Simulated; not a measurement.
Problem. Name a neutral molecule of C, N, S, Si and H with HOMO–LUMO gap (PBE/def2-TZVPP) between 4.70 and 5.00 eV and HOMO energy (PBE/def2-TZVPP) between -5.85 and -5.55 eV (PBE0-D4/def2-TZVP geometry).

Solution. `NCS[SiH3]` (4.91 eV, -5.60 eV); `S[SiH]1CN1` (4.89 eV, -5.58 eV); `NCC([SiH3])S` (4.91 eV, -5.61 eV); `NC(S)C[SiH3]` (4.86 eV, -5.58 eV); `C1N[SiH2]S[SiH2]1` (4.79 eV, -5.72 eV); `N[SiH2]CS[SiH3]` (4.94 eV, -5.80 eV). Other molecules can fit too; these were computed, each in one conformer that needn't be the lowest.

Wall-clock times of runs on species here: PBE0-D4/def2-TZVP vibrational analysis (4 runs), 1.7 to 4.2 min each. They ran on 2 to 4 threads of various Intel Xeon processors (where recorded). Some shared hosts; development build.
